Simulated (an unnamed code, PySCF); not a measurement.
Gas-phase reaction (SMILES): C[O][Al]([NH2])[NH2] + O (H2O) -> [NH2][Al]([NH2])[OH] + CO (CH4O) [methanol]; water cleaves one Al-O bond, a model of a ligand-exchange step.

Structures are relaxed separately at B3LYP-D3(BJ)/def2-TZVP in the unnamed code, one conformer each, not searched for the lowest. Valence correlation only, unless marked. Spin-orbit coupling is left out. Non-relativistic. CBS marks a two-point X^-3 extrapolation of the correlation energy; Hartree-Fock from the larger set. Thermal terms are rigid-rotor harmonic-oscillator values from B3LYP-D3(BJ) frequencies (unnamed code or PySCF) at 298.15 K and 1 atm. 1 Eh = 627.5095 kcal/mol.

| species | E, CCSD(T)/CBS(cc-pV(T+d)Z,cc-pV(Q+d)Z) (unnamed code) (Eh) | E, PBE-D3(BJ)/def2-TZVPD (unnamed code + dftd3) (Eh) | H - E (Eh) |
|---|---|---|---|
| C[O][Al]([NH2])[NH2] | -468.97136 | -469.30140 | 0.10237 |
| O (H2O) | -76.37426 | -76.38147 | 0.02495 |
| [NH2][Al]([NH2])[OH] | -429.73724 | -430.04995 | 0.07221 |
| CO (CH4O) | -115.60979 | -115.63404 | 0.05533 |

**Question.** Work out ΔE and ΔH at 298.15 K at the first level, then ΔH at the second.

**Answer.** 
1. ΔE = [(-429.73724) + (-115.60979)] - [(-468.97136) + (-76.37426)] = -0.00141 Eh = -0.9 kcal/mol at CCSD(T)/CBS(cc-pV(T+d)Z,cc-pV(Q+d)Z).
2. The terms H - E add up to 0.00022 Eh, so ΔH = (-0.00141 + (0.00022))×627.5095 = -0.7 kcal/mol.
3. At PBE-D3(BJ)/def2-TZVPD the same steps give ΔE = -0.7 and ΔH = -0.6 kcal/mol, a shift of +0.2 from the first level, taken before rounding.
4. These values are not checked against measurement here, since the tables used lack a sound gas-phase enthalpy of formation for at least one species.
